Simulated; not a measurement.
Results of a calculation; reference values are marked as such.
At4+, 81 electrons, occupied as [Hg] 6p1. Code: a radial shooting solver on a logarithmic mesh with Libxc functionals. Model: Dirac Kohn-Sham, exchange-only B88, spin-unpolarised, spherical densities, point nucleus; open shells fill j = l - 1/2 first.

Unscreened Slater integrals over Kohn-Sham orbitals (eV). Large and small components are both included. Empty in this configuration: 6p3/2.

integral,value
"F0(6p1/2,6p1/2)",11.929
"F0(6p1/2,6s1/2)",12.592
"G1(6p1/2,6s1/2)",8.6053
"F0(6p1/2,5d5/2)",14.266
"G3(6p1/2,5d5/2)",1.9852
"F0(6p1/2,5d3/2)",14.339
"G1(6p1/2,5d3/2)",2.1193
"F0(6p1/2,6p3/2)",11.355
"G2(6p1/2,6p3/2)",6.0569
"F0(6s1/2,6s1/2)",13.428
"F0(6s1/2,5d5/2)",15.694
"G2(6s1/2,5d5/2)",3.2547
"F0(6s1/2,5d3/2)",15.792
"G2(6s1/2,5d3/2)",2.9718
"F0(6s1/2,6p3/2)",11.887
"G1(6s1/2,6p3/2)",7.2505
"F0(5d5/2,5d5/2)",21.756
"F2(5d5/2,5d5/2)",11.487
"F4(5d5/2,5d5/2)",7.7402
"F0(5d5/2,5d3/2)",22.089
"F2(5d5/2,5d3/2)",11.650
"G2(5d5/2,5d3/2)",11.627
"G4(5d5/2,5d3/2)",7.8382
"F0(5d5/2,6p3/2)",13.193
"F2(5d5/2,6p3/2)",4.4495
"G1(5d5/2,6p3/2)",1.5223
"G3(5d5/2,6p3/2)",1.3957
"F0(5d3/2,5d3/2)",22.441
"F2(5d3/2,5d3/2)",11.845
"F0(5d3/2,6p3/2)",13.252
"F2(5d3/2,6p3/2)",4.3250
"G1(5d3/2,6p3/2)",1.3690
"G3(5d3/2,6p3/2)",1.2891
"F0(6p3/2,6p3/2)",10.884
"F2(6p3/2,6p3/2)",6.0151

Time and hardware: the run behind this needed 0.3 s of wall time on one thread (processor not recorded).
